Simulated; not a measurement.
ClGeH3N, SMILES `[NH][GeH2][Cl]` radical. Charge 0, multiplicity 2.

Z-matrix (Å, degrees):
```
Ge
Cl 1 2.163
N 1 1.850 2 112.3
H 1 1.533 2 107.3 3 -118.8
H 1 1.533 2 107.3 3 118.8
H 3 1.025 1 110.5 2 0.1
```

**Question.** What are the harmonic wavenumbers in cm⁻¹ at PBE0-D4/def2-TZVP (finite differences of forces, unscaled)? (Estimate.)

**Answer.** The calculation gave: 179, 187, 416, 467, 646, 662, 739, 843, 901, 2174, 2179, 3462.

**Question.** Is this a minimum?

**Answer.** Yes, all 12 modes are real.

**Question.** Give the ideal-gas thermochemistry at 298.15 K and 1 bar (rigid rotor, harmonic oscillator; point group Cs, symmetry number 1).

**Answer.** Zero-point energy 76.9 kJ/mol; H(298) − E = 92.6 kJ/mol; entropy 312.6 J/(mol·K), of which translation 169.1, rotation 106.1, vibration 31.6, electronic 5.8; G(298) − E = -0.6 kJ/mol.

**Question.** Rotational constants (cm⁻¹)?

**Answer.** 0.4443, 0.1124, 0.09299.

Wall times of runs on this molecule (6 atoms): PBE0-D4/def2-TZVP relaxation, 30 s; PBE0-D4/def2-TZVP vibrational analysis, 2.5 min. They ran on 2 threads (processor not recorded). The program was a development build.
